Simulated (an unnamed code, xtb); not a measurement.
One start relaxed at several levels (xtb for GFN2-xTB, else the unnamed code in def2-TZVP; the unnamed code runs restricted): C4H6S (intended: SMILES CC1=C[C@H]1S), torsions set: H6-C1-C2-C4 = 120 deg, C2-C4-S5-H11 = 120 deg.

```xyz
11

C     -0.1036     0.4005    -1.6612
C     -0.2377    -0.1652    -0.2904
C     -0.5729    -1.2648     0.5975
C     -0.1336    -0.0348     1.0982
S      1.5840    -0.0811     1.6805
H      0.6230    -0.2050    -2.2411
H      0.2569     1.4476    -1.5954
H     -1.0900     0.3801    -2.1686
H     -0.9114    -2.2829     0.7537
H     -0.9027     0.5997     1.5847
H      1.4879     1.2060     2.2421
```
Charge 0, spin multiplicity 1.

Bonds are judged by distance (1.2 times the sum of covalent radii, 1.32 for bridging hydrogen, 1.5 where pieces are held stiffly; atoms across a flat four-ring of two O, N, S or halogen bridges, and doubly bridged s-block atoms, are not joined).

| level | first stationary point | lowering from it (kcal/mol) | final structure | point group | C–C bonds (Å) | C–S bonds (Å) | C–H bonds (Å) | lowest mode (cm⁻¹) | rough cost (core-s, shared machine) |
|---|---|---|---|---|---|---|---|---|---|
| GFN2-xTB | minimum | 0.0 | same bonds | C1 | 1.304 to 1.493 | 1.830 | 1.061 to 1.091 | 100 | - |
| PBE-D3(BJ) | minimum | 0.0 | same bonds | C1 | (withheld) | (withheld) | (withheld) | (withheld) | 300 |

Task: Estimate the withheld PBE-D3(BJ) entries.

Result: 
- PBE-D3(BJ), C–C bonds (Å): 1.304 to 1.499
- PBE-D3(BJ), C–S bonds (Å): 1.831
- PBE-D3(BJ), C–H bonds (Å): 1.085 to 1.102
- PBE-D3(BJ), lowest mode (cm⁻¹): 140

GFN2-xTB: Another start of this set ends 18.5 kcal/mol lower at this level (C=C/C=C/S; Cs).
PBE-D3(BJ): Another start of this set ends 25.0 kcal/mol lower at this level (C=C/C=C/S; C1).
